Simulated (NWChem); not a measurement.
System: C$_{4}$H$_{10}$As, doublet; SMILES [AsH]C(C)(C)C

The following NWChem deck was run.

```
start job
memory heap 200 mb stack 900 mb global 1100 mb
geometry units angstroms noautoz
  C      0.716614    -1.307599     1.261232
  C     -0.009516    -0.817953     0.000106
  C      0.712945    -1.307352    -1.263229
  C     -1.469724    -1.295782     0.002174
  As    -0.046173     1.211210     0.000246
  H      0.720678    -2.421112     1.288671
  H      0.220332    -0.954400     2.188346
  H      1.771944    -0.968253     1.286986
  H      0.213929    -0.954025    -2.188825
  H      0.716986    -2.420861    -1.290862
  H      1.768182    -0.967956    -1.292017
  H     -2.020181    -0.942028    -0.893882
  H     -2.017531    -0.942345     0.899977
  H     -1.509553    -2.407311     0.002037
  H      1.497969     1.327919    -0.001261
end
basis spherical
  * library 3-21g
end
dft
  odft
  mult 2
  xc xpbe96 cpbe96
  iterations 150
  mulliken
end
task dft energy
```

Coordinates come from a PBE-D3(BJ)/def2-SVP, spin-unrestricted optimisation. No frequency run checked for a minimum. No stability test was run on the SCF state.

Task: Give the results of this calculation. (PBE/3-21G, spin-unrestricted.) Quantities: basis functions; energy (Ha); highest occupied level (eV); lowest empty minus highest occupied level, either spin (eV); dipole (D); <S²>.

Result: 
| Property | Result |
|---|---|
| number of basis functions | 78 |
| energy (Ha) | -2382.11 |
| highest occupied level (eV) | -4.81 |
| lowest empty minus highest occupied level, either spin (eV) | 1.52 |
| dipole (D) | 1.27 |
| <S²> | 0.752 |
